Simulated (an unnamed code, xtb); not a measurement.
One start relaxed at several levels (xtb for GFN2-xTB, else the unnamed code in def2-TZVP; the unnamed code runs restricted): Zn(Et)(SH), ligands placed rigidly round Zn1: linear.

```xyz
10

Zn    -0.8461    -0.8380    -0.7655
C     -0.2112     0.5079     0.6511
C      1.2135     1.0065     0.4453
H     -0.2899     0.0302     1.6261
H     -0.8952     1.3545     0.6519
H      1.3228     1.5284    -0.5032
H      1.9332     0.1886     0.4723
H      1.4760     1.7044     1.2426
S     -1.5599    -2.3510    -2.3580
H     -2.1431    -3.1317    -1.4627
```
Charge 0, spin multiplicity 1.

Bonds are judged by distance (1.2 times the sum of covalent radii, 1.32 for bridging hydrogen, 1.5 where pieces are held stiffly; atoms across a flat four-ring of two O, N, S or halogen bridges, and doubly bridged s-block atoms, are not joined).

```
level     first stationary point  lowering from it (kcal/mol)         final structure  point group  C–C bonds (Å)  C–Zn bonds (Å)  S–Zn bonds (Å)  lowest mode (cm⁻¹)  rough cost (core-s, shared machine)
--------  ----------------------  ---------------------------  ----------------------  -----------  -------------  --------------  --------------  ------------------  -----------------------------------
GFN2-xTB                 minimum                          0.0  same bonds, bent, 145°           C1          1.523           2.045           2.302                  32                                    -
PBE                      minimum                          0.0      same bonds, linear           C1          1.535           1.956           2.189                  38                                  600
PBE0                     minimum                          0.0      same bonds, linear           C1          1.527           1.950           2.181                  34                                 1000
```
